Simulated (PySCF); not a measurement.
PySCF job for Si(H)2(Me)(NCO) (C₂H₅NOSi), SMILES C[SiH2]N=C=O, PBE/def2-TZVP. Geometry optimised at PBE0-D3(BJ)/def2-SVP. The values are those of a single conformer.

```python
import numpy as np
from pyscf import gto, scf, dft, lo
from pyscf.data import radii
from pyscf.prop.polarizability import rks as pol

mol = gto.M(
    atom='''
    Si   -0.59990062   -1.09384998   -0.00000000
    C     0.95983594   -2.11857361    0.00000000
    N    -0.19131936    0.58493426    0.00000000
    C     0.06605301    1.75270756   -0.00000000
    O     0.32245826    2.89323762    0.00000000
    H    -1.42230731   -1.36535984   -1.21499466
    H    -1.42230731   -1.36535984    1.21499467
    H     0.71272338   -3.19180772   -0.00000000
    H     1.56736783   -1.90440872   -0.89224313
    H     1.56736784   -1.90440872    0.89224312
    ''',
    basis='def2-TZVP',
    charge=0,
    spin=0,
    symmetry=True,
    max_memory=1600,
    verbose=4,
)
mf = dft.RKS(mol, xc='pbe').density_fit(auxbasis='def2-universal-jkfit')
mf.grids.level = 3
mf.conv_tol = 1e-10
mf.max_cycle = 100
mf.kernel()
mf.analyze()

# [left out here: the lines that compute and print the populations, bond orders and multipoles]
```

Log of the run:

```
PySCF version 2.14.0

[INPUT] verbose = 4
[INPUT] num. atoms = 10
[INPUT] num. electrons = 46
[INPUT] charge = 0
[INPUT] spin (= nelec alpha-beta = 2S) = 0
[INPUT] symmetry True subgroup None
[INPUT] Mole.unit = angstrom
[INPUT] Symbol           X                Y                Z      unit          X                Y                Z       unit  Magmom
[INPUT]  1 Si    -0.599900620000  -1.093849980000   0.000000000000 AA   -1.133647873757  -2.067076883561   0.000000000000 Bohr   0.0
[INPUT]  2 C      0.959835940000  -2.118573610000   0.000000000000 AA    1.813827051114  -4.003523897631   0.000000000000 Bohr   0.0
[INPUT]  3 N     -0.191319360000   0.584934260000   0.000000000000 AA   -0.361541192727   1.105365552275   0.000000000000 Bohr   0.0
[INPUT]  4 C      0.066053010000   1.752707560000   0.000000000000 AA    0.124822098603   3.312137264855   0.000000000000 Bohr   0.0
[INPUT]  5 O      0.322458260000   2.893237620000   0.000000000000 AA    0.609357798004   5.467426715088   0.000000000000 Bohr   0.0
[INPUT]  6 H     -1.422307310000  -1.365359840000  -1.214994660000 AA   -2.687771280867  -2.580156159080  -2.296007150209 Bohr   0.0
[INPUT]  7 H     -1.422307310000  -1.365359840000   1.214994670000 AA   -2.687771280867  -2.580156159080   2.296007169106 Bohr   0.0
[INPUT]  8 H      0.712723380000  -3.191807720000   0.000000000000 AA    1.346851990774  -6.031642433072   0.000000000000 Bohr   0.0
[INPUT]  9 H      1.567367830000  -1.904408720000  -0.892243130000 AA    2.961895935154  -3.598810910034  -1.686095152225 Bohr   0.0
[INPUT] 10 H      1.567367840000  -1.904408720000   0.892243120000 AA    2.961895954051  -3.598810910034   1.686095133327 Bohr   0.0

nuclear repulsion = 199.897292515063
point group symmetry = Cs
symmetry origin: [ 4.10810024e-10 -3.28648034e-09  0.00000000e+00]
symmetry axis x: [ 1.00000000e+00  8.74534284e-10 -1.26329794e-09]
symmetry axis y: [ 8.74534284e-10 -1.00000000e+00 -3.63976634e-11]
symmetry axis z: [ 1.26329794e-09 -3.63976712e-11  1.00000000e+00]
num. orbitals of irrep A' = 126
num. orbitals of irrep A" = 65
number of shells = 77
number of NR pGTOs = 287
number of NR cGTOs = 191
basis = def2-TZVP
ecp = {}


[settings echo left out]
init E= -498.855013682036
HOMO (A") = -0.32433985547777  LUMO (A') = -0.051669281174254  gap/eV = 7.41974
cycle= 1 E= -498.286511273079  delta_E= 0.569  |g|= 0.897  |ddm|= 2.68
HOMO (A') = -0.161500945233307  LUMO (A') = 0.00131125910389235  gap/eV = 4.43035
cycle= 2 E= -497.550501392866  delta_E= 0.736  |g|= 2.11  |ddm|= 1.73
HOMO (A') = -0.233505716432745  LUMO (A') = -0.000944355163972413  gap/eV = 6.32832
cycle= 3 E= -498.351456222107  delta_E= -0.801  |g|= 0.641  |ddm|= 1.37
HOMO (A") = -0.260909893193877  LUMO (A') = -0.0131927464265396  gap/eV = 6.74073
cycle= 4 E= -498.436588921264  delta_E= -0.0851  |g|= 0.166  |ddm|= 0.412
HOMO (A") = -0.263095897012075  LUMO (A') = -0.0187610238453542  gap/eV = 6.64869
cycle= 5 E= -498.441205205695  delta_E= -0.00462  |g|= 0.0708  |ddm|= 0.11
HOMO (A') = -0.261756813789226  LUMO (A') = -0.0173878143454367  gap/eV = 6.64962
cycle= 6 E= -498.442285756488  delta_E= -0.00108  |g|= 0.0167  |ddm|= 0.0495
HOMO (A') = -0.26091932780033  LUMO (A') = -0.0166403610797138  gap/eV = 6.64717
cycle= 7 E= -498.442354994011  delta_E= -6.92e-05  |g|= 0.005  |ddm|= 0.0131
HOMO (A') = -0.261203855951265  LUMO (A') = -0.0166411140688353  gap/eV = 6.65489
cycle= 8 E= -498.442361344782  delta_E= -6.35e-06  |g|= 0.000965  |ddm|= 0.00424
HOMO (A') = -0.261190228622908  LUMO (A') = -0.0166842955212378  gap/eV = 6.65335
cycle= 9 E= -498.442361620462  delta_E= -2.76e-07  |g|= 0.000224  |ddm|= 0.001
HOMO (A') = -0.261185987503119  LUMO (A') = -0.0166731844323904  gap/eV = 6.65353
cycle= 10 E= -498.442361633584  delta_E= -1.31e-08  |g|= 4.93e-05  |ddm|= 0.000204
HOMO (A') = -0.261189390446582  LUMO (A') = -0.0166752755516625  gap/eV = 6.65357
cycle= 11 E= -498.442361634134  delta_E= -5.5e-10  |g|= 1.57e-05  |ddm|= 4.86e-05
HOMO (A') = -0.261188115504595  LUMO (A') = -0.0166745055205739  gap/eV = 6.65355
cycle= 12 E= -498.442361634196  delta_E= -6.22e-11  |g|= 1.5e-06  |ddm|= 1.28e-05
HOMO (A') = -0.261188295049223  LUMO (A') = -0.0166746793907043  gap/eV = 6.65355
Extra cycle  E= -498.442361634194  delta_E= 2.39e-12  |g|= 2.18e-06  |ddm|= 2.78e-06
converged SCF energy = -498.442361634194
**** SCF Summaries ****
Total Energy =                        -498.442361634194015
Nuclear Repulsion Energy =             199.897292515063043
One-electron Energy =                -1081.396604287047694
Two-electron Energy =                  383.056950137790636
Two-electron Coulomb Energy =          431.814901725987681
DFT Exchange-Correlation Energy =      -48.757951588197045
HOMO-LUMO gap [eV] =                     6.653554382829869
Wave-function symmetry = A'
occupancy for each irrep:     A'   A"
                              18    5
**** MO energy ****
MO #1 (A' #1), energy= -65.4275110279761 occ= 2
[...]
pop of  0 Si 4pz          0.00932
pop of  0 Si 5px          0.00086
pop of  0 Si 5py          0.00190
pop of  0 Si 5pz          0.00046
pop of  0 Si 6px          0.00012
pop of  0 Si 6py          0.00021
pop of  0 Si 6pz          0.00007
pop of  0 Si 3dxy         0.00999
pop of  0 Si 3dyz         0.00981
pop of  0 Si 3dz^2        0.00558
pop of  0 Si 3dxz         0.00817
pop of  0 Si 3dx2-y2      0.00594
pop of  0 Si 4dxy         0.00132
pop of  0 Si 4dyz         0.00049
pop of  0 Si 4dz^2        0.00133
pop of  0 Si 4dxz         0.00281
pop of  0 Si 4dx2-y2      0.00201
pop of  0 Si 4f-3         0.00056
pop of  0 Si 4f-2         0.00013
pop of  0 Si 4f-1         0.00026
pop of  0 Si 4f+0         0.00008
pop of  0 Si 4f+1         0.00092
pop of  0 Si 4f+2         0.00012
pop of  0 Si 4f+3         0.00032
pop of  1 C 1s            1.99985
pop of  1 C 2s            1.08563
pop of  1 C 3s            0.00169
pop of  1 C 4s            0.00296
pop of  1 C 5s            0.00024
pop of  1 C 2px           1.19555
pop of  1 C 2py           1.16140
pop of  1 C 2pz           1.14484
pop of  1 C 3px           0.00189
pop of  1 C 3py           0.00133
pop of  1 C 3pz           0.00154
pop of  1 C 4px           0.00037
pop of  1 C 4py           0.00027
pop of  1 C 4pz           0.00029
pop of  1 C 3dxy          0.00112
pop of  1 C 3dyz          0.00055
pop of  1 C 3dz^2         0.00103
pop of  1 C 3dxz          0.00046
pop of  1 C 3dx2-y2       0.00064
pop of  1 C 4dxy          0.00011
pop of  1 C 4dyz          0.00010
pop of  1 C 4dz^2         0.00007
pop of  1 C 4dxz          0.00053
pop of  1 C 4dx2-y2       0.00050
pop of  1 C 4f-3          0.00068
pop of  1 C 4f-2          0.00002
pop of  1 C 4f-1          0.00022
pop of  1 C 4f+0          0.00001
pop of  1 C 4f+1          0.00118
pop of  1 C 4f+2          0.00006
pop of  1 C 4f+3          0.00018
pop of  2 N 1s            1.99989
pop of  2 N 2s            1.26079
pop of  2 N 3s            0.00546
pop of  2 N 4s            0.00152
pop of  2 N 5s            0.00019
pop of  2 N 2px           1.44037
pop of  2 N 2py           1.27873
pop of  2 N 2pz           1.45331
pop of  2 N 3px           0.00594
pop of  2 N 3py           0.00286
pop of  2 N 3pz           0.00655
pop of  2 N 4px           0.00034
pop of  2 N 4py           0.00191
pop of  2 N 4pz           0.00021
pop of  2 N 3dxy          0.00108
pop of  2 N 3dyz          0.00016
pop of  2 N 3dz^2         0.00150
pop of  2 N 3dxz          0.00011
pop of  2 N 3dx2-y2       0.00357
pop of  2 N 4dxy          0.00031
pop of  2 N 4dyz          0.00031
pop of  2 N 4dz^2         0.00016
pop of  2 N 4dxz          0.00003
pop of  2 N 4dx2-y2       0.00039
pop of  2 N 4f-3          0.00112
pop of  2 N 4f-2          0.00011
pop of  2 N 4f-1          0.00072
pop of  2 N 4f+0          0.00034
pop of  2 N 4f+1          0.00009
pop of  2 N 4f+2          0.00046
pop of  2 N 4f+3          0.00099
pop of  3 C 1s            1.99985
pop of  3 C 2s            0.79436
pop of  3 C 3s            0.01381
pop of  3 C 4s            0.00130
pop of  3 C 5s            0.00034
pop of  3 C 2px           0.88710
pop of  3 C 2py           0.91754
pop of  3 C 2pz           0.88586
pop of  3 C 3px           0.00533
pop of  3 C 3py           0.01974
pop of  3 C 3pz           0.00457
pop of  3 C 4px           0.00024
pop of  3 C 4py           0.00135
pop of  3 C 4pz           0.00020
pop of  3 C 3dxy          0.00507
pop of  3 C 3dyz          0.00553
pop of  3 C 3dz^2         0.00053
pop of  3 C 3dxz          0.00026
pop of  3 C 3dx2-y2       0.00234
pop of  3 C 4dxy          0.00026
pop of  3 C 4dyz          0.00028
pop of  3 C 4dz^2         0.00005
pop of  3 C 4dxz          0.00002
pop of  3 C 4dx2-y2       0.00019
pop of  3 C 4f-3          0.00249
pop of  3 C 4f-2          0.00016
pop of  3 C 4f-1          0.00183
pop of  3 C 4f+0          0.00053
pop of  3 C 4f+1          0.00018
pop of  3 C 4f+2          0.00072
pop of  3 C 4f+3          0.00202
pop of  4 O 1s            1.99993
pop of  4 O 2s            1.66065
pop of  4 O 3s            0.01044
pop of  4 O 4s            0.00057
pop of  4 O 5s            0.00007
pop of  4 O 2px           1.57063
pop of  4 O 2py           1.48624
pop of  4 O 2pz           1.57540
pop of  4 O 3px           0.00385
pop of  4 O 3py           0.00273
pop of  4 O 3pz           0.00391
pop of  4 O 4px           0.00018
pop of  4 O 4py           0.00049
pop of  4 O 4pz           0.00016
pop of  4 O 3dxy          0.00430
pop of  4 O 3dyz          0.00334
pop of  4 O 3dz^2         0.00261
pop of  4 O 3dxz          0.00017
pop of  4 O 3dx2-y2       0.00704
pop of  4 O 4dxy          0.00021
pop of  4 O 4dyz          0.00013
pop of  4 O 4dz^2         0.00019
pop of  4 O 4dxz          0.00001
pop of  4 O 4dx2-y2       0.00049
pop of  4 O 4f-3          0.00045
pop of  4 O 4f-2          0.00003
pop of  4 O 4f-1          0.00033
pop of  4 O 4f+0          0.00009
pop of  4 O 4f+1          0.00003
pop of  4 O 4f+2          0.00012
pop of  4 O 4f+3          0.00036
pop of  5 H 1s            1.08889
pop of  5 H 2s            0.00351
pop of  5 H 3s            0.00091
pop of  5 H 2px           0.00110
pop of  5 H 2py           0.00025
pop of  5 H 2pz           0.00258
pop of  6 H 1s            1.08889
pop of  6 H 2s            0.00351
pop of  6 H 3s            0.00091
pop of  6 H 2px           0.00110
pop of  6 H 2py           0.00025
pop of  6 H 2pz           0.00258
pop of  7 H 1s            0.85344
pop of  7 H 2s            0.00358
pop of  7 H 3s            0.00236
pop of  7 H 2px           0.00013
pop of  7 H 2py           0.00055
pop of  7 H 2pz           0.00003
pop of  8 H 1s            0.85386
pop of  8 H 2s            0.00392
pop of  8 H 3s            0.00244
pop of  8 H 2px           0.00025
pop of  8 H 2py           0.00007
pop of  8 H 2pz           0.00033
pop of  9 H 1s            0.85386
pop of  9 H 2s            0.00392
pop of  9 H 3s            0.00244
pop of  9 H 2px           0.00025
pop of  9 H 2py           0.00007
pop of  9 H 2pz           0.00033
 [note: PySCF takes these on meta-Lowdin orbitals]
 ** Mulliken atomic charges  **
charge of    0Si =      0.74032
charge of    1C =     -0.60530
charge of    2N =     -0.46952
charge of    3C =      0.44596
charge of    4O =     -0.33514
charge of    5H =     -0.09724
charge of    6H =     -0.09724
charge of    7H =      0.13992
charge of    8H =      0.13913
charge of    9H =      0.13913
Dipole moment(X, Y, Z, Debye):  0.23352, -2.59385,  0.00000
Mulliken charges [ 0.2513 -0.454  -0.1464  0.1661 -0.1859 -0.0255 -0.0255  0.1366  0.1417
  0.1417] spin [0. 0. 0. 0. 0. 0. 0. 0. 0. 0.]
lowdin charges [ 0.203  -0.4579  0.08   -0.3802  0.1977 -0.0254 -0.0254  0.1365  0.1357
  0.1357] spin [0. 0. 0. 0. 0. 0. 0. 0. 0. 0.]
meta_lowdin charges [ 0.7403 -0.6053 -0.4695  0.446  -0.3351 -0.0972 -0.0972  0.1399  0.1391
  0.1391] spin [0. 0. 0. 0. 0. 0. 0. 0. 0. 0.]
IAO charges [ 0.9049 -0.7432 -0.5492  0.4861 -0.3497 -0.1263 -0.1263  0.168   0.1678
  0.1678] spin [0. 0. 0. 0. 0. 0. 0. 0. 0. 0.]
bond order Si1-C2: Mayer 1.028, Wiberg (Lowdin) 1.261
bond order Si1-N3: Mayer 1.104, Wiberg (Lowdin) 1.300
bond order Si1-C4: Mayer 0.047, Wiberg (Lowdin) 0.280
bond order N3-C4: Mayer 2.030, Wiberg (Lowdin) 2.495
bond order N3-O5: Mayer 0.222, Wiberg (Lowdin) 0.313
bond order C4-O5: Mayer 2.119, Wiberg (Lowdin) 2.835
bond order Si1-H6: Mayer 0.930, Wiberg (Lowdin) 0.916
bond order Si1-H7: Mayer 0.930, Wiberg (Lowdin) 0.916
bond order C2-H8: Mayer 0.938, Wiberg (Lowdin) 0.895
bond order C2-H9: Mayer 0.942, Wiberg (Lowdin) 0.897
bond order C2-H10: Mayer 0.942, Wiberg (Lowdin) 0.897
dipole / D [ 0.2335 -2.5938  0.    ] traceless quadrupole (Buckingham) / D A [[ 2.2509 -2.5967 -0.    ]
 [-2.5967 -4.6868 -0.    ]
 [-0.     -0.      2.4358]]
ESP charges [ 0.6409 -0.6597 -0.4808  0.5643 -0.3604 -0.1218 -0.1218  0.1711  0.1841
  0.1841]
Isotropic polarizability 60.4695194095
Polarizability anisotropy 34.4938328992
 [note: both in bohr^3; PySCF takes the anisotropy from the diagonal elements alone, so the xy element (3.40 bohr^3 in this frame) is left out and the full anisotropy is slightly larger]
```

The run converged.
